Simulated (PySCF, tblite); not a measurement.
Isomers of C10H14. Computed with GFN2-xTB (tblite): harmonic, unscaled wavenumbers at the GFN2-xTB geometry, gas phase. Against measured fundamentals such values can be off by several per cent, at times by over 20. One conformer each.

Electronic energies: PBE0-D3(BJ)/def2-SVP at its own geometries (PySCF, gas phase).

```csv
SMILES,"electronic energy, lowest = 0 (kcal/mol)"
CCc1cccc(CC)c1,0.0
CC(C)(C)c1ccccc1,2.7
CCCCc1ccccc1,2.2
CCc1ccc(CC)cc1,0.1
```

Task: How do GFN2-xTB zero-point energies change the relative energies?

Result: 
| SMILES | ZPE (kcal/mol) | of it from modes above 1550 cm⁻¹ | electronic (kcal/mol) | with ZPE, lowest = 0 (kcal/mol) | lowest mode (cm⁻¹) | rings |
| --- | --- | --- | --- | --- | --- | --- |
| CCc1cccc(CC)c1 | 131.2 | 65.2 | 0.0 | 0.0 | 34 | 1 |
| CCc1ccc(CC)cc1 | 131.2 | 65.2 | 0.1 | 0.1 | 33 | 1 |
| CCCCc1ccccc1 | 131.7 | 65.1 | 2.2 | 2.7 | 38 | 1 |
| CC(C)(C)c1ccccc1 | 131.2 | 65.6 | 2.7 | 2.7 | 48 | 1 |

The zero-point energies span 0.5 kcal/mol, from `CCc1ccc(CC)cc1` to `CCCCc1ccccc1`. The order is unchanged, ties at the printed digit aside.

Task: And how do the electronic energies of GFN2-xTB itself compare?

Result: `CCc1cccc(CC)c1` 0.0; `CCc1ccc(CC)cc1` 0.0; `CCCCc1ccccc1` 3.5; `CC(C)(C)c1ccccc1` 3.1 kcal/mol, lowest = 0. Against the energies above, taken from the same isomer `CCc1cccc(CC)c1`, the largest difference is 1.3 kcal/mol. The two levels were optimised apart and needn't hold the same conformer.

Task: What do entropy and thermal enthalpy add at 298.15 K and 1 bar (rigid rotor, harmonic oscillator, one conformer each)?

Result: 
```tsv
SMILES	point group	symmetry number	S (cal/(mol K))	H − H(0) (kcal/mol)	ZPE + H − H(0) − TS (kcal/mol)
CCc1cccc(CC)c1	C2	2	100.6	7.22	108.4
CCCCc1ccccc1	C1	1	100.0	6.94	108.8
CC(C)(C)c1ccccc1	Cs	1	96.8	6.96	109.3
```

Not tabulated: `CCc1ccc(CC)cc1` (point group not settled).

Wall-clock times with 24 atoms in the input, where recorded: PBE0-D3(BJ)/def2-SVP geometry optimisation in PySCF (4 runs), 93 s to 2.5 min each. They ran on one thread of Arm Neoverse V1 (where recorded). Each time covers all that its run computed. Some hosts were shared, so the times are rough.
